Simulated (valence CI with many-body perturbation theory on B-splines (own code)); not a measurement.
Results of a calculation; reference values are marked as such.
## Cm⁴⁵⁺: magnetic and hyperfine properties of the levels

Method: valence CI with perturbative core correlation (CI+MBPT): five valence electrons over a frozen Dirac-Fock core [Kr] 4d10, radial functions for each j: 7 s, 7 p, 7 d, 7 f, 4 g, 2 h, with the one-electron correlation potential Σ1, the two-electron term Σ2, the three-electron term Σ3, Breit, model QED; selected CI, second order for the rest (own B-spline code, finite nucleus).

The last digits are not significant, and no measured levels were compared; by estimate large intervals hold to a few tenths of a per cent, small ones and those within an open d or f shell to about a per cent. Among the levels kept, up to 530 cm⁻¹ of a level comes from second order outside the variational space, and about a tenth of that is noise between levels of different J, which matters for small intervals. Only levels of the ground parity were solved; by the run's estimate the other parity begins above the list, which can be wrong where configurations are misplaced.

A/g_I is the dipole constant over the nuclear g factor μ/I (μ in nuclear magnetons, uniformly magnetised nucleus), B/Q the quadrupole constant per barn. Both hold the static response of the core; the bare values leave it out. Large factors of s and p1/2 electrons are usually good to 5 to 10 %; those of open d and f shells near neutrality can be off by tens of per cent, and small factors of p3/2, d and f electrons come from cancelling terms and can be off by a factor of two or in sign, in half-filled shells by more. B is blank for J = 1/2, where it vanishes, and for nearly pure S terms. Energies count from the lowest level.

Levels are named by their leading jj configuration (3d3/2^4 stands for four electrons in 3d with j = 3/2), which in mixed levels can hold well under half, so a name can repeat and another be missing. Letters in brackets count levels of one name in rising energy.

```tsv
Level	E (eV)	g	A/g_I (MHz)	A/g_I bare	B/Q (MHz/b)	B/Q bare
(4f5/2^5) J=5/2	0.000	0.723	15600	14900	-14900	-13700
(4f5/2^4 4f7/2) J=7/2 [a]	13.616	0.959	10600	10700	-12400	-11400
(4f5/2^4 4f7/2) J=5/2 [a]	15.098	0.912	12400	12300	-8750	-7890
(4f5/2^4 4f7/2) J=3/2 [a]	15.953	0.845	14600	14500	-4260	-3780
(4f5/2^4 4f7/2) J=1/2	17.645	-0.133	34900	31600		
(4f5/2^4 4f7/2) J=15/2	18.956	0.993	10800	11100	3360	2730
(4f5/2^4 4f7/2) J=9/2 [a]	19.059	1.009	10300	10500	-7090	-6560
(4f5/2^4 4f7/2) J=11/2 [a]	20.722	1.010	10500	10800	-2230	-2160
(4f5/2^4 4f7/2) J=13/2	21.401	1.001	10700	11000	-1750	-1800
(4f5/2^4 4f7/2) J=7/2 [b]	22.212	1.105	8520	9160	434	344
(4f5/2^4 4f7/2) J=9/2 [b]	24.916	1.113	8660	9360	9850	8870
(4f5/2^4 4f7/2) J=5/2 [b]	27.099	1.300	4910	6240	1110	913
(4f5/2^4 4f7/2) J=11/2 [b]	28.055	1.143	8410	9260	17900	16100
(4f5/2^4 4f7/2) J=3/2 [b]	29.789	1.566	-1420	710	7680	6890
(4f5/2^3 4f7/2^2) J=9/2 [a]	31.500	1.007	9300	9450	-9070	-8310
(4f5/2^3 4f7/2^2) J=5/2 [a]	32.035	0.904	12700	12700	-10600	-9600
(4f5/2^3 4f7/2^2) J=15/2 [a]	33.018	1.065	9340	9850	-2920	-2910
(4f5/2^3 4f7/2^2) J=3/2 [a]	33.294	0.740	15500	14900	98.2	32.0
(4f5/2^3 4f7/2^2) J=11/2 [a]	33.353	1.032	9330	9630	-6730	-6180
(4f5/2^3 4f7/2^2) J=13/2 [a]	34.043	1.049	9390	9810	-5530	-5150
(4f5/2^3 4f7/2^2) J=1/2	34.156	0.238	31500	29900		
(4f5/2^3 4f7/2^2) J=7/2 [a]	34.331	1.009	8950	9070	648	588
(4f5/2^3 4f7/2^2) J=17/2 [a]	35.084	1.016	10000	10300	9730	8670
(4f5/2^3 4f7/2^2) J=7/2 [b]	36.452	1.004	11000	11300	-1550	-1410
(4f5/2^3 4f7/2^2) J=5/2 [b]	37.161	1.113	6860	7330	2220	2060
(4f5/2^3 4f7/2^2) J=9/2 [b]	37.375	1.070	8550	8980	8590	7710
(4f5/2^3 4f7/2^2) J=15/2 [b]	37.987	1.001	10300	10600	1560	1400
(4f5/2^3 4f7/2^2) J=9/2 [c]	38.210	1.032	9780	10200	-1080	-1010
(4f5/2^3 4f7/2^2) J=19/2	38.343	1.031	9900	10300	14400	12900
(4f5/2^4 4f7/2) J=7/2 [c]	38.687	1.331	4590	6070	14600	13200
(4f5/2^3 4f7/2^2) J=21/2	38.694	1.035	9960	10400	19200	17200
(4f5/2^3 4f7/2^2) J=3/2 [b]	38.777	1.508	-3830	-2370	6940	6260
(4f5/2^3 4f7/2^2) J=11/2 [b]	39.087	1.044	9800	10200	-797	-784
(4f5/2^3 4f7/2^2) J=17/2 [b]	39.247	1.000	10600	10900	-297	-264
(4f5/2^3 4f7/2^2) J=13/2 [b]	39.405	0.991	10900	11200	-2730	-2450
(4f5/2^3 4f7/2^2) J=13/2 [c]	39.836	1.030	9890	10300	2240	1970
(4f5/2^3 4f7/2^2) J=5/2 [c]	40.825	0.846	14200	14000	6720	6040
(4f5/2^3 4f7/2^2) J=9/2 [d]	40.947	1.064	9470	9990	1560	1390
(4f5/2^3 4f7/2^2) J=11/2 [c]	40.953	1.086	8400	8900	16900	15200
(4f5/2^3 4f7/2^2) J=15/2 [c]	42.605	1.074	9000	9510	6250	5450
```

Run time: the run behind this took 9.4 min of wall time on one thread of Arm Neoverse V1. The host was shared with other jobs.
